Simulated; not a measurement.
Results of a calculation; reference values are marked as such.
Sn II, 49 electrons, occupied as [Kr] 4d10 5s2 5p1.

Level of theory: Dirac Kohn-Sham, PBE, spin-unpolarised, spherical densities, finite nucleus; open shells fill j = l - 1/2 first; Fermi nuclear charge, rms radius 4.6519 fm (a radial shooting solver on a logarithmic mesh with Libxc functionals).

Energy parts (hartree):
part                        energy
total                  -6178.60080
kinetic                 6505.59301
electron-nucleus      -14984.08933
Hartree                 2464.91960
exchange-correlation    -165.02408

Orbitals (lengths in bohr, moments of r in powers of bohr; r(max) is where P^2 peaks):
| orbital | occ. | eigenvalue (hartree) | r(max) |
|---|---|---|---|
| 1s1/2 | 2 | -1065.774 | 0.01877 |
| 2s1/2 | 2 | -161.0922 | 0.1062 |
| 2p1/2 | 2 | -150.4951 | 0.08180 |
| 2p3/2 | 4 | -142.0195 | 0.08632 |
| 3s1/2 | 2 | -31.32055 | 0.3077 |
| 3p1/2 | 2 | -27.01533 | 0.2941 |
| 3p3/2 | 4 | -25.46762 | 0.3044 |
| 3d3/2 | 4 | -17.85886 | 0.2494 |
| 3d5/2 | 6 | -17.53940 | 0.2523 |
| 4s1/2 | 2 | -5.20514 | 0.7460 |
| 4p1/2 | 2 | -3.77407 | 0.7720 |
| 4p3/2 | 4 | -3.49597 | 0.7966 |
| 4d3/2 | 4 | -1.25869 | 0.8815 |
| 4d5/2 | 6 | -1.22035 | 0.8911 |
| 5s1/2 | 2 | -0.65032 | 1.986 |
| 5p1/2 | 1 | -0.38805 | 2.366 |
| 5p3/2 | 0 | -0.36723 | 2.459 |

The highest occupied level is 5p1/2 at -10.559 eV. The electron density at the nucleus is 1.911e+05 e/bohr^3.

Timing: the run behind this took 0.14 s (wall time) on one thread (processor not recorded).
